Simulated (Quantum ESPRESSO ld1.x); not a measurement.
The numbers below are computed, except where a source is named.
Pu LXXIX, configuration [Ne] 3s2 3p4.

Code: ld1.x of Quantum ESPRESSO 7.5. Model: Dirac Kohn-Sham, relativistic LDA (MacDonald-Vosko exchange, VWN5 correlation), spin-unpolarised, spherical densities, point nucleus; open shells fill j = l - 1/2 first.

Energy parts (eV):
part                    energy
total                  -589918
kinetic                 771941
electron-nucleus      -1406354
Hartree                  48735
exchange-correlation     -4241

Orbitals (lengths in bohr, moments of r in powers of bohr; r(max) is where P^2 peaks):
| orbital | occ. | eigenvalue (eV) | r(max) | <r> | <1/r> | small-component weight |
|---|---|---|---|---|---|---|
| 1s1/2 | 2 | -128379.489 | 0.0078 | 0.01327 | 127.3 | 1.33e-01 |
| 2s1/2 | 2 | -29821.392 | 0.047 | 0.05440 | 32.63 | 3.21e-02 |
| 2p1/2 | 2 | -29102.619 | 0.034 | 0.04394 | 32.39 | 3.20e-02 |
| 2p3/2 | 4 | -24826.191 | 0.043 | 0.05409 | 23.53 | 2.71e-02 |
| 3s1/2 | 2 | -11895.638 | 0.128 | 0.1342 | 12.73 | 1.25e-02 |
| 3p1/2 | 2 | -11632.951 | 0.118 | 0.1249 | 12.60 | 1.24e-02 |
| 3p3/2 | 2 | -10474.098 | 0.133 | 0.1403 | 10.15 | 1.11e-02 |

The highest occupied level is 3p3/2 at -10474.1 eV. Summed over all electrons, <r^2> = 0.1504 bohr^2, which gives a Langevin (diamagnetic) susceptibility term of -0.119 x 10^-6 cm^3/mol. For comparison, the ionisation energy in NIST's Atomic Spectra Database is 10570 eV (theoretical). In exact Kohn-Sham theory the highest level is minus the ionisation energy; the functional's error, spin-orbit coupling or QED terms that a run lacks, the filling of open shells and the uncertainty of a tabulated value can all part the two. The density falls to 0.001 e/bohr^3 at r = 0.44 bohr.

Beside tabulated values, note that spin-unpolarised runs miss the spin-polarisation part of the exchange energy of open shells.

Cost: the calculation behind this took 0.7 s (wall time) on one thread (processor not recorded).
